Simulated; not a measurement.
Reactions of C2H6AlFO (`C[O][Al]([CH3])[F]`).

Calculated with an electronic-structure code (gas phase, PBE0-D4/def2-TZVP geometries, no zero-point term in ΔE). CBS: MP2 limit from def2 TZ/QZ plus the TZ coupled-cluster correction, frozen cores. This one scheme is used for every species, atoms too. DFT in def2-TZVPP. B3LYP here is the variant with VWN-RPA as its local correlation; programs differ in this. No spin–orbit coupling; open shells (•) take unrestricted orbitals. Spin–orbit coupling would lower the free atoms: a little for F. def2 core potentials past Kr. For I outer-core shells are correlated without core-valence functions, so the limit isn't a true one: a few kJ/mol of doubt a bond, and 10 to 20 or more in all where bonds break to atoms. Each species was taken in one conformer, which may not be the lowest.

| reaction | CCSD(T)/CBS(def2) (kcal/mol) |
| --- | --- |
| `C[O][Al]([CH3])[F]` → `[CH3][Al]([F])[CH2]O` | 39.5 |
| `C[O][Al]([CH3])[F]` + HI → `[CH3][Al]([F])[I]` + CH₃OH | -4.7 |
| `C[O][Al]([CH3])[F]` + `N[SiH3]` → `[CH3][Al]([F])[NH][SiH3]` + CH₃OH | ? |
| `C[O][Al]([CH3])[F]` + CH₃SH → `C[S][Al]([CH3])[F]` + CH₃OH | 7.3 |
| `C[O][Al]([CH3])[F]` → `C[O][Al][CH3]`• + F• | 164.4 |
| `C[O][Al]([CH3])[F]` → `C[O][AlH][F]` + `[CH2]` (triplet) | ? |
| `C[O][Al]([CH3])[F]` + H₂S → `C[O][Al]([F])[SH]` + CH₄ | -26.0 |
| `C[O][Al]([CH3])[F]` + H₂O → `[CH3][Al]([OH])[F]` + CH₃OH | -0.4 |
| `C[O][Al]([CH3])[F]` + `CC[NH][AlH2]` → `CC[N](C)[AlH2]` + `[CH3][Al]([OH])[F]` | -6.7 |
| `C[O][Al]([CH3])[F]` + `CB(O)CN` → `C[O][Al]([OH])[F]` + `CB(C)CN` | ? |

(1) Fill in the missing values. (Best estimate.)

Largest T1 diagnostic: 0.014, for `C[O][Al][CH3]`•.

Answers

(1) The program gave: `C[O][Al]([CH3])[F]` + `N[SiH3]` → `[CH3][Al]([F])[NH][SiH3]` + CH₃OH: +7.1 kcal/mol; `C[O][Al]([CH3])[F]` → `C[O][AlH][F]` + `[CH2]` (triplet): +115.5 kcal/mol; `C[O][Al]([CH3])[F]` + `CB(O)CN` → `C[O][Al]([OH])[F]` + `CB(C)CN`: +1.6 kcal/mol.

Wall times of runs on species here (2 to 15 atoms): PBE0-D4/def2-TZVPP single point (22 runs), 0.2 to 4.5 s each; PBE0-D4/def2-TZVP vibrational analysis (18 runs), 0.8 s to 4 min each. They ran on 2 to 4 threads of various AMD EPYC, Arm Neoverse and Intel Xeon processors (where recorded). Some hosts were shared with other jobs. The program was a development build.
